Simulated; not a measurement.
K2+, configuration [Ne] 3s2 3p3 4f2 (not the ground configuration).

Method: Dirac Kohn-Sham, Wu-Cohen GGA, spin-unpolarised, spherical densities, finite nucleus; open shells fill j = l - 1/2 first; Fermi nuclear charge, rms radius 3.4349 fm; computed with a radial shooting solver on a logarithmic mesh with Libxc functionals.

Energy parts (Ry):
part                       energy
total                 -1194.57402
kinetic                1203.12960
electron-nucleus      -2792.54899
Hartree                 457.79624
exchange-correlation    -62.95088

Orbitals (lengths in bohr, moments of r in powers of bohr; r(max) is where P^2 peaks; r(90%) holds 90 % of the orbital's charge):
orbital  occ.  eigenvalue (Ry)  r(90%)   <1/r>   r(max)
1s1/2       2        -262.6383   0.145   18.71  0.05304
2s1/2       2        -29.65451   0.603   3.812   0.3180
2p1/2       2        -24.46187   0.575   3.737   0.2606
2p3/2       4        -24.24766   0.578   3.702   0.2626
3s1/2       2         -5.62226    1.73   1.196    1.037
3p1/2       2         -4.31847    1.87   1.100    1.076
3p3/2       1         -4.29188    1.88   1.094    1.082
4f5/2       2         -0.54308    7.00  0.2416    4.263
4f7/2       0         -0.54306    7.00  0.2416    4.263

The highest occupied level is 4f5/2 at -7.389 eV. Summed over all electrons, <r^2> = 61.00 bohr^2, which gives a Langevin (diamagnetic) susceptibility term of -48.3 x 10^-6 cm^3/mol. The density falls to 0.001 e/bohr^3 at r = 5.51 bohr. The electron density at the nucleus is 5195 e/bohr^3.

Time and hardware: the calculation behind this took 0.07 s of wall time on one thread (processor not recorded).
